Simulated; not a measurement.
A set of 12 reactions (ligand exchange), with CCSD(T)/CBS values in kJ/mol:

```
                                                                        reaction      ΔE
           `C[SiH2]O[SiH2]O` + `CO[SiH](O)O` → `CO[SiH](O)O[SiH2]O` + `C[SiH2]O`    -1.8
                                     `OBCB[SiH3]` + `OCO` → `OBOCO` + `CB[SiH3]`  -106.1
                         `N=[CH][Ga]([F])[F]` + HCl → `[F][Ga]([F])[Cl]` + `C=N`  -110.2
       `C=C[SiH2]S[SiH3]` + `N[SiH](Cl)Cl` → `C=C[SiH2]N[SiH](Cl)Cl` + `[SiH3]S`     8.7
                         `FC[SiH2][GaH2]` + `COBO` → `COB[O][GaH2]` + `FC[SiH3]`   -67.9
         `C[SiH2]O[SiH2]O` + `N[Si](O)(F)F` → `O[SiH2]N[Si](O)(F)F` + `C[SiH2]O`    57.0
`[CH3][AlH][SiH2][GaH2]` + `NC[SiH3]` → `[SiH3]C[NH][GaH2]` + `[CH3][AlH][SiH3]`   -27.9
                             `OBCB[SiH3]` + `[SiH3]S` → `[SiH3]BS[SiH3]` + `CBO`   -84.1
                            `BO[Si](B)(S)Cl` + `N#CO` → `BOC#N` + `BO[SiH](S)Cl`  -143.7
              `C=COC[SiH3]` + `[NH2][InH][OH]` → `[OH][InH][NH][SiH3]` + `C=COC`   -78.9
      `[OH][SbH][SiH2][SeH]` + `N[SiH3]` → `[OH][SbH][NH][SiH3]` + `[SiH3][SeH]`    14.4
                                       `CB[SiH](C)N` + NH₃ → `CB[SiH](N)N` + CH₄   -60.0
```

Computed with an electronic-structure code on PBE0-D4/def2-TZVP structures; ΔE is electronic, products minus reactants. CBS: MP2 limit from def2 TZ/QZ plus the TZ coupled-cluster correction, frozen cores. This one scheme is used for every species. Functionals use def2-TZVPP. B3LYP here is the variant with VWN-RPA as its local correlation; programs differ in this. Elements past krypton have def2 core potentials. For Ga, In, Sb, Se outer-core shells are correlated without core-valence functions, which leaves a few kJ/mol of doubt a bond. Scalar relativity is left out up to krypton. One conformer a species, not always the lowest. Close contacts that the SMILES don't draw, and that count in the energies: Ga···O 2.19 Å in `COB[O][GaH2]`; S···B 2.10 Å in `BO[Si](B)(S)Cl`.

Question: Give the mean, mean absolute and largest difference (level minus CCSD(T)/CBS, kJ/mol) for: r2SCAN-D4, PBE0-D4, ωB97X-V, PBE, r2SCAN, B3LYP, HF/def2-TZVPP, SCS-MP2/def2-TZVPP, CCSD/def2-TZVPP, CCSD(T)/def2-TZVPP, SCS-MP2/def2-QZVPP, HF/CBS(def2), MP2/CBS(def2), CCSD/CBS(def2). (An estimate is asked.)

Answer: the program gave:
```csv
level,mean,mean absolute,largest
r2SCAN-D4,3.4,4.4,21.2
PBE0-D4,7.4,8.2,28.4
ωB97X-V,0.3,1.9,4.6
PBE,10.5,11.5,39.3
r2SCAN,3.4,4.4,20.0
B3LYP,0.7,3.6,7.5
HF/def2-TZVPP,-12.3,16.5,-70.5
SCS-MP2/def2-TZVPP,-5.1,5.8,-13.9
CCSD/def2-TZVPP,-2.5,3.6,-10.2
CCSD(T)/def2-TZVPP,-1.3,1.7,-4.7
SCS-MP2/def2-QZVPP,-4.7,5.4,-13.1
HF/CBS(def2),-13.1,17.6,-73.0
MP2/CBS(def2),-1.2,2.6,-6.1
CCSD/CBS(def2),-1.2,2.3,-11.0
```

The largest T1 diagnostic in the set is 0.016, for `[NH2][InH][OH]` (customary mark 0.02).

CCSD(T)/CBS is a level of theory with its own doubt, and the functionals carry their triple-zeta basis error, so these figures describe this set and don't rank the functionals.

Wall times of runs on species here (2 to 15 atoms): PBE0-D4/def2-TZVPP single point (44 runs), 0.2 to 5.5 s each on 2 to 4 threads, plus one NVIDIA H100 GPU for 3 of the runs; r2SCAN-D4/def2-TZVPP single point (44 runs), 0.6 to 8 s each on 2 to 4 threads, plus one NVIDIA H100 GPU for 3 of the runs; CCSD(T)/def2-QZVPP single point (10 runs), 0.95 to 49 s each on 2 to 4 threads, plus one NVIDIA H100 GPU for 5 of the runs; MP2/def2-QZVPP single point (34 runs), 4.2 to 42 s each on 2 to 4 threads, plus one NVIDIA H100 GPU for 3 of the runs; CCSD(T)/def2-TZVPP single point (44 runs), 0.25 s to 18 min each on 2 to 4 threads, plus one NVIDIA H100 GPU for 6 of the runs; PBE0-D4/def2-TZVP vibrational analysis (35 runs), 1.5 s to 9.6 min each on 2 to 4 threads. They ran on various AMD EPYC, Arm Neoverse and Intel Xeon processors (where recorded). Some hosts and some GPUs were shared, so the times are rough. The program was a development build.
